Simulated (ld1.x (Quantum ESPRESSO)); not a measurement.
# neptunium, TM: configuration errors across variants

```json
{"Element": "Np", "Generator": "ld1.x (Quantum ESPRESSO) 7.5", "Type": "norm-conserving Troullier–Martins (Kleinman–Bylander form)", "Functional": "Wu–Cohen", "Relativity": "scalar-relativistic", "Frozen core": "[Xe] 4f14 5d10", "Valence charge": "15", "Reference configuration": "5f4 6s2 6p6 6d1 7s1.5 7p0.5", "Partial waves": "6p (bound): rc 2.10 bohr; 6d (bound): rc 3.35 bohr; 5f (bound): rc 1.60 bohr; 6s (bound): rc 2.00 bohr", "Local potential": "the s channel", "Core correction": "none"}
```

Occupied shells without a wave of their own: 7p, 7s. They enter only through the test configuration that unscreens the potential.

All-electron excitation energies from the reference (eV): (1) 5f4 6s2 6p6 6d1 7s2 7p0 -1.653; (2) 5f4 6s2 6p6 6d1 7s1 7p0 5.200; (3) 5f4 6s2 6p6 6d1 7s0 7p0 17.388; (4) 5f4 6s2 6p6 6d1 7s1.5 7p0 1.133; (5) 5f4 6s2 6p6 6d0 7s2 7p1 -0.034; (6) 5f4 6s2 6p6 6d2 7s1 7p0 0.471; (7) 5f3 6s2 6p6 6d2 7s1 7p0 8.888.

For the base: The 7p, 7s levels have no wave, so the channel is fitted at the deeper level alone: the likely source of the large errors.

5 further variants failed, have other tests or too few solved ones, and are left out.

The file “base” misses its own reference levels by 0.6 eV.

Errors AE − PS in meV (a dash: test not solved or not reliable):

```csv
change,(1),(2),(3),(4),(5),(6),(7),bound ghosts
base,+260,-378,-1402,-20,+345,-274,-396,none
wave 6s (bound): rc 2.00 bohr becomes 6s (bound): rc 1.52 bohr,+27,-62,-203,-12,+50,-43,-54,none
wave 6s (bound): rc 2.00 bohr becomes 6s (bound): rc 1.70 bohr,+66,-115,-405,-14,+100,-81,-110,none
```

Question: Give the same row for: wave 6s (bound): rc 2.00 bohr becomes 6s (bound): rc 1.30 bohr.

Answer: +42, -81, -277, -12, +68, -56, -74; bound ghosts: none.

Time and hardware: 4 timed runs behind this took 2.1 to 3.1 s of wall time each, on one thread (processor not recorded).
